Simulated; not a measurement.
Ionisation of the radium ion Ra3+, [Hg] 6p5, to [Hg] 6p4 as the strength of local exchange is varied. Method: Dirac Kohn-Sham, Slater X-alpha exchange (alpha = 2/3 is LDA exchange), no correlation, spin-unpolarised, spherical densities, finite nucleus; open shells fill j = l - 1/2 first; Fermi nuclear charge, rms radius 5.7211 fm; computed with a radial shooting solver on a logarithmic mesh with Libxc functionals.

alpha  E(Ra3+) (hartree)  exchange (hartree)  IE (eV)  -e of the level emptied (eV)  <r> of it (bohr)
0.663        -25012.6445           -416.2765   41.195                35.926 (6p3/2)             2.072
0.667        -25015.1561           -418.8294   41.259                35.988 (6p3/2)             2.070
0.699        -25035.2578           -439.2705   41.770                36.483 (6p3/2)             2.061
0.763        -25075.5089           -480.2481   42.801                37.484 (6p3/2)             2.041
0.805        -25101.9583           -507.2087   43.484                38.148 (6p3/2)             2.029
0.938        -25185.8953           -592.9451   45.683                40.288 (6p3/2)             1.991

NIST Atomic Spectra Database: 41 +/- 1.7 eV (theoretical). The central value is not met in this range of alpha. Spin polarisation and multiplet splitting are left out, so open shells lie too high by an amount that depends on their filling.

Beside tabulated values, note that spin-unpolarised runs miss the spin-polarisation part of the exchange energy of open shells.

Cost: 12 timed runs behind this needed 0.21 to 0.22 s of wall time each (median 0.21 s), on one thread (processor not recorded).
